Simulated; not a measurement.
O V, configuration [He] 2s2.

All-electron calculation, scalar-relativistic Kohn-Sham, r2SCAN, spin-unpolarised, spherical densities, finite nucleus; meta-GGA in the generalised Kohn-Sham scheme; Fermi nuclear charge, rms radius 2.6991 fm. Program: a radial shooting solver on a logarithmic mesh with Libxc functionals.

Energy parts (eV):
| part | energy |
|---|---|
| total | -1861.009 |
| kinetic | 1861.444 |
| electron-nucleus | -4016.989 |
| Hartree | 458.758 |
| exchange-correlation | -164.222 |

Orbitals (lengths in bohr, moments of r in powers of bohr; r(max) is where P^2 peaks; r(90%) holds 90 % of the orbital's charge):
\begin{tabular}{lrrrrrr}
orbital & occ. & eigenvalue (eV) & <r> & r(max) & r(90%) & <r^2> \\ \hline
1s & 2 & -625.8710 & 0.1980 & 0.1290 & 0.354 & 0.05284 \\
2s & 2 & -103.2108 & 0.9332 & 0.7852 & 1.43 & 1.020 \\
2p & 0 & -88.2192 & 0.8623 & 0.6812 & 1.40 & 0.9030 \\
\end{tabular}

The highest occupied level is 2s at -103.21 eV. Summed over all electrons, <r^2> = 2.146 bohr^2, which gives a Langevin (diamagnetic) susceptibility term of -1.7 x 10^-6 cm^3/mol. The density falls to 0.001 e/bohr^3 at r = 2.13 bohr.

The run behind this took 0.05 s of wall time on one thread (processor not recorded).
